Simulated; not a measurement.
Values are calculated unless marked as measured or tabulated.
Correlation energies from several functionals, in hartree. Species: Es66+ [Ar] 3d10 4s2 4p3; Cm+ [Rn] 5f7 7s2; Eu2+ [Xe] 4f7; Li [He] 2s1. Level of theory: non-relativistic Kohn-Sham, exchange-only B88, spin-polarised, spherical densities, point nucleus (a radial shooting solver on a logarithmic mesh with Libxc functionals). Every spin shell is full or empty, so the densities are truly spherical. Functionals are evaluated on that one density, not self-consistently.

functional,Es66+,Cm+,Eu2+,Li
PW92,-4.3737,-10.088,-6.1107,-0.15059
PZ,-4.3822,-10.093,-6.1036,-0.14996
Wigner,-1.7731,-5.0560,-3.2192,-0.10412
Chachiyo,-4.3424,-9.9769,-6.0287,-0.14743
PBE,-1.9156,-6.0093,-3.4882,-0.050770
PBEsol,-2.2212,-6.7076,-3.9275,-0.064183
LYP,-1.8851,-5.1876,-3.2028,-0.053684
P86,-2.6004,-6.7449,-3.9367,-0.052066
AM05,-4.0717,-9.5407,-5.7252,-0.13148
SCAN,-1.9600,-6.0812,-3.5183,-0.045870
r2SCAN,-1.9679,-6.0923,-3.5346,-0.045914
B95,-2.9127,-7.5183,-4.3098,-0.053922
Tao-Mo,-1.8538,-5.8937,-3.3933,-0.034404

Run times: 4 timed runs behind this took 0.08 to 0.36 s of wall time each, on one thread (processor not recorded).
